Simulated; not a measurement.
Values are calculated unless marked as measured or tabulated.
Si10+, configuration [He] 2s2.

Level of theory: non-relativistic Kohn-Sham, exchange-only PBE, spin-polarised, spherical densities, point nucleus (a radial shooting solver on a logarithmic mesh with Libxc functionals).

Energy parts (hartree):
part                  energy
total             -223.72099
kinetic            223.72099
electron-nucleus  -467.89326
Hartree             31.21494
exchange           -10.76366

Orbitals (lengths in bohr, moments of r in powers of bohr):
orbital  occ.  eigenvalue (hartree)     <r>
1s          2             -81.12873  0.1108
2s          2             -16.60221  0.4811

The highest occupied level is 2s at -451.77 eV. Summed over all electrons, <r^2> = 0.5747 bohr^2, which gives a Langevin (diamagnetic) susceptibility term of -0.455 x 10^-6 cm^3/mol. The electron density at the nucleus is 1827 e/bohr^3.

The calculation behind this needed 0.11 s of wall time on one thread (processor not recorded).
